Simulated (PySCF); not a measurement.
## A small calculation by hand: oscillator strength and radiative lifetime

Sn(Me)2(OH)(NMe2) (C4H13NOSn), SMILES C[N]([Sn]([OH])([CH3])[CH3])C.

Coordinates come from a B3LYP-D3(BJ)/def2-SVP optimisation. The def2 effective core potentials stand for the cores of Sn; spin–orbit coupling is left out. Other conformers were not sampled.

TDA-LC-ωPBE/def2-SVPD (PySCF 2.14.0) puts the first singlet state with f over 0.02 at 5.77 eV (vertical), with the transition dipole (0.299, 0.252, 0.261) in atomic units.

Task: Find the oscillator strength, the wavelength and the radiative lifetime that this transition would have in vacuum if emission retraced absorption.

Result: 
|μ|² = 0.2210 au, so |μ| = 1.19 D. ΔE = 5.77/27.211 = 0.2120 hartree. f = (2/3) ΔE |μ|² = 0.031 (the program prints 0.031).
λ = 1239.84/5.77 = 215 nm; ν = 46538 cm⁻¹.
Einstein's coefficient A = 0.6670 ν² f s⁻¹ (ν in cm⁻¹) = 4.5e7 s⁻¹, so τ = 1/A = 22 ns. This state is S1. The figure is the radiative limit of this one transition; relaxation, internal conversion, crossing to triplets and a medium change what is measured.
